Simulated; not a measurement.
Results of a calculation; reference values are marked as such.
All-electron atom: Ce3+ in [Xe] 4f1 (the NIST ground configuration).

Level of theory: scalar-relativistic Kohn-Sham, PBE, spin-polarised, spherical densities, point nucleus; open shells are filled with parallel spins first (spin-orbit coupling, left out, can overturn this in heavy ions) (a radial shooting solver on a logarithmic mesh with Libxc functionals).

Energy parts (eV):
| part | energy |
|---|---|
| total | -241069.15 |
| kinetic | 255526.25 |
| electron-nucleus | -582665.47 |
| Hartree | 91746.12 |
| exchange-correlation | -5676.04 |

Orbitals (lengths in bohr, moments of r in powers of bohr; <r^-3> diverges for s and p1/2):
| orbital | occ. | eigenvalue (eV) | <r^-3> | <r^4> | <r> |
|---|---|---|---|---|---|
| 1s down | 1 | -40294.91 | - | 1.775e-06 | 0.02457 |
| 1s up | 1 | -40294.91 | - | 1.775e-06 | 0.02457 |
| 2s up | 1 | -6471.674 | - | 0.0002930 | 0.1052 |
| 2s down | 1 | -6471.673 | - | 0.0002930 | 0.1052 |
| 2p down | 3 | -5798.273 | 7972 | 0.0002145 | 0.09236 |
| 2p up | 3 | -5798.273 | 7972 | 0.0002145 | 0.09237 |
| 3s up | 1 | -1412.185 | - | 0.01191 | 0.2786 |
| 3s down | 1 | -1411.929 | - | 0.01190 | 0.2786 |
| 3p up | 3 | -1198.052 | 1596 | 0.01245 | 0.2767 |
| 3p down | 3 | -1197.796 | 1596 | 0.01244 | 0.2767 |
| 3d up | 5 | -893.9703 | 218.6 | 0.01034 | 0.2536 |
| 3d down | 5 | -893.7713 | 218.7 | 0.01033 | 0.2536 |
| 4s up | 1 | -304.8200 | - | 0.3049 | 0.6373 |
| 4s down | 1 | -304.0628 | - | 0.3048 | 0.6372 |
| 4p up | 3 | -234.9269 | 343.7 | 0.4001 | 0.6748 |
| 4p down | 3 | -234.1595 | 343.8 | 0.3999 | 0.6746 |
| 4d up | 5 | -134.3464 | 38.71 | 0.6693 | 0.7440 |
| 4d down | 5 | -133.5681 | 38.72 | 0.6700 | 0.7440 |
| 5s up | 1 | -63.9010 | - | 9.213 | 1.500 |
| 5s down | 1 | -63.4096 | - | 9.326 | 1.505 |
| 5p up | 3 | -46.1017 | 52.85 | 16.18 | 1.712 |
| 5p down | 3 | -45.7221 | 52.18 | 16.42 | 1.719 |
| 4f up | 1 | -28.9703 | 4.384 | 4.987 | 1.056 |
| 4f down | 0 | -28.2722 | 4.351 | 5.235 | 1.065 |
| 5d up | 0 | -23.7558 | 3.786 | 60.59 | 2.335 |
| 5d down | 0 | -23.5568 | 3.716 | 61.84 | 2.347 |
| 6s up | 0 | -20.7302 | - | 220.6 | 3.368 |
| 6s down | 0 | -20.6170 | - | 223.1 | 3.377 |

The highest occupied level is 4f up at -28.970 eV. Spin moment in Bohr magnetons: 1. For comparison, the ionisation energy in NIST's Atomic Spectra Database is 36.91 eV (semi-empirical). In exact Kohn-Sham theory the highest level is minus the ionisation energy, but local and semilocal functionals leave it too shallow, through self-interaction and a potential that decays too fast; potentials with the right tail come closer.

The run behind this needed 0.25 s of wall time on one thread (processor not recorded).
